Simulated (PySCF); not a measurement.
NMR parameters of Sn(NH2)4

Sn(NH2)4, H8N4Sn.

Geometry:
```tsv
atom	x (Å)	y (Å)	z (Å)
Sn1	0.002	-0.009	0.000
N2	0.113	0.246	2.019
H3	0.644	-0.492	2.478
H4	-0.802	0.281	2.462
N5	1.960	-0.240	-0.512
H6	2.551	0.486	-0.109
H7	2.112	-0.232	-1.518
N8	-0.897	1.546	-0.959
H9	-0.490	2.447	-0.716
H10	-1.894	1.601	-0.758
N11	-1.170	-1.582	-0.549
H12	-1.309	-1.625	-1.558
H13	-0.790	-2.480	-0.257
```

GIAO calculations in PySCF 2.14.0 with density-fitted response routines on the PBE0-D3(BJ)/def2-SVP structure: isolated species, scalar relativity only through the core potential, equivalent atoms averaged; basis pcSseg-1 (def2-TZVP on Sn).

Problem. Give the isotropic shieldings (ppm) with PBE0, wB97X-D.

Solution. 
| atoms | environment | PBE0 | wB97X-D |
| --- | --- | --- | --- |
| N2/N5/N8/N11 | nitrogen bonded to Sn, 2 H | 253.3 | 255.1 |
| H3/H4/H6/H7/H9/H10/H12/H13 | hydrogen on a nitrogen bonded to Sn | 31.41 | 31.54 |
| HOMO–LUMO gap (eV) | – | 6.82 | 10.51 |

Problem. And the chemical shifts, against references computed in the same way?

Solution. 
| atoms | nucleus, reference | PBE0 | wB97X-D |
| --- | --- | --- | --- |
| N2/N5/N8/N11 | $^{15}$N, NH3 | 12.4 | 8.9 |
| H3/H4/H6/H7/H9/H10/H12/H13 | $^{1}$H, TMS | -0.15 | -0.16 |

Problem. Which part of the shielding of N2/N5/N8/N11 depends on the functional?

Solution. Diamagnetic: PBE0 317, wB97X-D 317 ppm; paramagnetic: PBE0 -64, wB97X-D -62 ppm.

Sn is described by an effective core potential, so it has no shielding of its own here; spin–orbit effects on the atoms bonded to it, which can be large, are absent, and the values of these neighbours are rough. Experimental scales use liquid or dissolved standards, which lie at an offset from isolated NH3 (liquid NH3: subtract about 20 ppm).

Wall-clock times with 13 atoms in the input: wB97X-D/pcSseg-1 Sn:def2-TZVP NMR shielding, 19 s; PBE0/pcSseg-1 Sn:def2-TZVP NMR shielding, 19 s. They ran on one thread of Arm Neoverse V2. The times give a sense of scale, and aren't a controlled comparison. The hosts were shared with other jobs.
